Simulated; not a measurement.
H, 1 electrons, occupied as 1s1. Calculated with a radial shooting solver on a logarithmic mesh with Libxc functionals: non-relativistic Kohn-Sham, TPSS, spin-polarised, spherical densities, point nucleus; open shells are filled with parallel spins first; meta-GGA in the generalised Kohn-Sham scheme.

Normalised radial functions P(r) = r R(r), r in bohr:

r,1s up
0.09936,0.1817
0.1157,0.2081
0.1347,0.2376
0.1568,0.2705
0.1825,0.3068
0.2125,0.3464
0.2473,0.3893
0.2879,0.4348
0.3352,0.4824
0.3902,0.5310
0.4543,0.5791
0.5289,0.6249
0.6157,0.6659
0.7168,0.6996
0.8345,0.7230
0.9714,0.7329
1.131,0.7266
1.317,0.7018
1.533,0.6575
1.784,0.5943
2.077,0.5154
2.418,0.4271
2.815,0.3373
3.277,0.2529
3.815,0.1787
4.442,0.1175
5.171,0.0709
6.02,0.0386

1s up: eigenvalue -7.776 eV, 0 radial nodes, <r> = 1.52 bohr, 90 % of the charge inside 2.72 bohr.

The calculation behind this took 0.04 s of wall time on one thread (processor not recorded).
